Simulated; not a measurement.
Reactions of `COBBr`.

Computed with an electronic-structure code on PBE0-D4/def2-TZVP structures; ΔE is electronic, products minus reactants. CBS: MP2 limit from def2 TZ/QZ plus the TZ coupled-cluster correction, frozen cores. This one scheme is used for every species. Functionals use def2-TZVPP. def2 core potentials past Kr. For Br, Ge, Se, Sn, W outer-core shells are correlated without core-valence functions, which leaves a few kJ/mol of doubt a bond. Scalar relativity is left out up to krypton. One conformer a species, not always the lowest.

```json
{"reaction": "`COBBr` + `NC(N)=O` → `COB(N)Br` + `NC=O`", "CCSD(T)/CBS(def2) (kJ/mol)": "-103"}
{"reaction": "`COBBr` + `[SeH][SiH2]Br` → `BrBBr` + `CO[SiH2][SeH]`", "CCSD(T)/CBS(def2) (kJ/mol)": "?"}
{"reaction": "`COBBr` + `[ZnH2]` → `CO[BH][ZnH]` + HBr", "CCSD(T)/CBS(def2) (kJ/mol)": "111"}
{"reaction": "`COBBr` + `CBOC` → `BOC` + `COB(C)Br`", "CCSD(T)/CBS(def2) (kJ/mol)": "-5"}
{"reaction": "`COBBr` + `F[B](Cl)[GeH3]` → `COBB(F)Cl` + `[GeH3][Br]`", "CCSD(T)/CBS(def2) (kJ/mol)": "?"}
{"reaction": "`COBBr` + `F[Si]1(Br)CC1` → `COB(Br)Br` + `F[SiH]1CC1`", "CCSD(T)/CBS(def2) (kJ/mol)": "24"}
{"reaction": "`COBBr` + `COC(C)(F)Cl` → `COB(Br)OC` + `CC(F)Cl`", "CCSD(T)/CBS(def2) (kJ/mol)": "-164"}
{"reaction": "`COBBr` + `[F][W]([F])(=[S])=[S]` → `FBBr` + `C[O][W]([F])(=[S])=[S]`", "CCSD(T)/CBS(def2) (kJ/mol)": "?"}
{"reaction": "`COBBr` + `C[NH][SnH2][OH]` → `CNBBr` + `C[O][SnH2][OH]`", "CCSD(T)/CBS(def2) (kJ/mol)": "-25"}
{"reaction": "`COBBr` + `C=C(C)CS` → `COB(C)Br` + `C=CCS`", "CCSD(T)/CBS(def2) (kJ/mol)": "-37"}
```

**Question.** Fill in the missing values. (An estimate is asked.)

**Answer.** Computed: `COBBr` + `[SeH][SiH2]Br` → `BrBBr` + `CO[SiH2][SeH]`: +68.2 kJ/mol; `COBBr` + `F[B](Cl)[GeH3]` → `COBB(F)Cl` + `[GeH3][Br]`: +19.3 kJ/mol; `COBBr` + `[F][W]([F])(=[S])=[S]` → `FBBr` + `C[O][W]([F])(=[S])=[S]`: -2.1 kJ/mol.

Largest T1 diagnostic: 0.022, for `[F][W]([F])(=[S])=[S]`.

Wall times of runs on species here (2 to 13 atoms): PBE0-D4/def2-TZVPP single point (30 runs), 0.3 to 17 s each on 2 to 8 threads, plus one NVIDIA H100 GPU for one of the runs; PBE0-D4/def2-TZVP vibrational analysis (25 runs), 3.5 s to 8.4 min each on 2 to 8 threads, plus one NVIDIA H100 GPU for one of the runs. They ran on various AMD EPYC, Arm Neoverse and Intel Xeon processors (where recorded). Some hosts and some GPUs were shared, and the program was a development build.
